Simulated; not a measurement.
An input meant for C14H10N2O4W⁺, that is trans-W(py)2(CO)4 with one electron fewer (charge 1, doublet; atoms displaced at random, 0.08 Å in each coordinate).

```yaml
crystal:
  periodic: [false, false, false]
  atoms:
    - {symbol: W, position_ang: [0.113175, 0.033541, 0.011076]}
    - {symbol: N, position_ang: [0.067127, 0.103461, 2.260076]}
    - {symbol: C, position_ang: [0.949266, 0.318774, 2.877161]}
    - {symbol: C, position_ang: [1.184568, 0.417319, 4.369863]}
    - {symbol: C, position_ang: [-0.032992, -0.008416, 5.042591]}
    - {symbol: C, position_ang: [-1.284172, -0.250905, 4.356910]}
    - {symbol: C, position_ang: [-1.033394, -0.363439, 2.896966]}
    - {symbol: H, position_ang: [1.920657, 0.635772, 2.461935]}
    - {symbol: H, position_ang: [1.983238, 0.676334, 4.767726]}
    - {symbol: H, position_ang: [-0.203570, 0.002624, 6.067126]}
    - {symbol: H, position_ang: [-1.981597, -0.608620, 4.922855]}
    - {symbol: H, position_ang: [-1.950012, -0.784427, 2.440142]}
    - {symbol: N, position_ang: [0.008758, 0.056187, -2.305325]}
    - {symbol: C, position_ang: [-0.404376, 0.991406, -2.882172]}
    - {symbol: C, position_ang: [-0.426153, 1.229074, -4.261784]}
    - {symbol: C, position_ang: [-0.080216, -0.059675, -4.970033]}
    - {symbol: C, position_ang: [0.358632, -1.124290, -4.394074]}
    - {symbol: C, position_ang: [0.468291, -1.073151, -3.037345]}
    - {symbol: H, position_ang: [-0.697632, 1.901524, -2.300950]}
    - {symbol: H, position_ang: [-0.702508, 2.126803, -4.943615]}
    - {symbol: H, position_ang: [-0.028053, -0.124060, -6.219500]}
    - {symbol: H, position_ang: [0.872369, -2.166701, -4.897804]}
    - {symbol: H, position_ang: [0.744437, -1.906605, -2.297207]}
    - {symbol: C, position_ang: [2.002357, 0.511488, -0.276504]}
    - {symbol: O, position_ang: [2.894334, 0.912719, -0.580946]}
    - {symbol: C, position_ang: [-1.870833, -0.565754, -0.316149]}
    - {symbol: O, position_ang: [-2.876594, -0.930396, -0.589867]}
    - {symbol: C, position_ang: [-0.599110, 2.013162, 0.309409]}
    - {symbol: O, position_ang: [-1.015006, 2.832851, 0.539483]}
    - {symbol: C, position_ang: [0.653325, -1.930235, 0.346615]}
    - {symbol: O, position_ang: [0.912888, -2.983463, 0.525311]}
basis:
  gaussian: {orbitals: def2-mTZVPP, fitting: {mean_field: def2-universal-jkfit}}
total_charge: 1
magnetization: {spin_polarized: true, initial_magnetization: 1}
hamiltonian: {xc: {name: SVWN5}, pseudopotentials: {relativity: scalar}}
smearing: {width: 0.1}
```

```sh
$ dft run in.yaml --threads 2 --pin off --events-out ev --progress --plain --max-ram 20480MiB --backend cuda --devices 0, --max-vram 18GiB
```

Output, abridged:

```
Error: YAML parse error: error: line 40 column 1: unknown field `smearing`, expected one of crystal, accuracy, basis, kpoints, hamiltonian, magnetization, projection, total_charge, correlation, batch, efield, external_charges, scf, relax, neb, saddle, md, ramp, phonons, dielectric, real_time, elastic, magnetic_configurations, gw, evaluate, workflow, output, checkpoint, execution
38 | magnetization: {spin_polarized: true, initial_magnetization: 1}
39 | hamiltonian: {xc: {name: SVWN5}, pseudopotentials: {relativity: s…
40 | smearing: {width: 0.1}
```

In this input the input holds a key that doesn't belong there. The input was rejected before any iteration.

The calculation behind this (31 atoms in its input) lasted 0.05 s of wall time on one NVIDIA H100 GPU, with 2 threads of AMD EPYC 7R13. The host and GPU were shared with other jobs. The program was a development build.
